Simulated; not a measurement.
Compare A (`CC[SiH](C)F`) with its isomer B (`C[SiH2]CCF`).

Program: an electronic-structure code. Geometries: PBE0-D4/def2-TZVP. ΔE: electronic, gas phase. CCSD(T)/CBS adds triple-zeta CCSD(T) − MP2 to the extrapolated MP2 energy (def2 sets, frozen cores). Functionals use def2-TZVPP. B3LYP here is the variant with VWN-RPA as its local correlation; programs differ in this. Each species was taken in one conformer, which may not be the lowest.

Which isomer does CCSD(T)/CBS put lower? Give the gap. (Estimate.)

Computed: A, by 53.5 kcal/mol.

Give E(B) − E(A) in kcal/mol with LDA (SPW92), CCSD/def2-TZVPP, B2PLYP, ωB97M-V, PBE0-D4, B3LYP-D4, MP2/def2-TZVPP. (Best estimate.)

The program gave: LDA (SPW92) 49.3, CCSD/def2-TZVPP 52.7, B2PLYP 52.7, ωB97M-V 52.0, PBE0-D4 50.8, B3LYP-D4 51.6, MP2/def2-TZVPP 54.8. None reverses the order clearly.

Does the order hold for the free energy at 298.15 K (harmonic terms from PBE0-D4)? (Estimate.)

The program gave: Yes: G(B) − G(A) = +52.4 kcal/mol, for one conformer each. Modes under 60 cm⁻¹, often nearly free rotors, make the harmonic entropy too high.

Largest T1 diagnostic: 0.010.

From BLYP to BHLYP (50 % exact exchange), in def2-TZVPP and without D4, E(B) − E(A) moves by +2.5 kcal/mol. At CCSD(T), def2-SVP lies −6.6 kcal/mol from the extrapolated value and def2-TZVPP −1.2 kcal/mol.

Wall times of runs on species here (14 atoms): PBE0-D4/def2-TZVPP single point (2 runs), 1.3 to 3.4 s each; CCSD(T)/def2-SVP single point (2 runs), 2.4 to 8 s each; PBE0-D4/def2-TZVP relaxation (2 runs), 8 to 33 s each; CCSD(T)/def2-TZVPP single point (2 runs), 75 s to 4.8 min each. They ran on 4 threads of AMD EPYC 9R45 or Arm Neoverse V2. The hosts were shared, so the times are rough. The program was a development build.
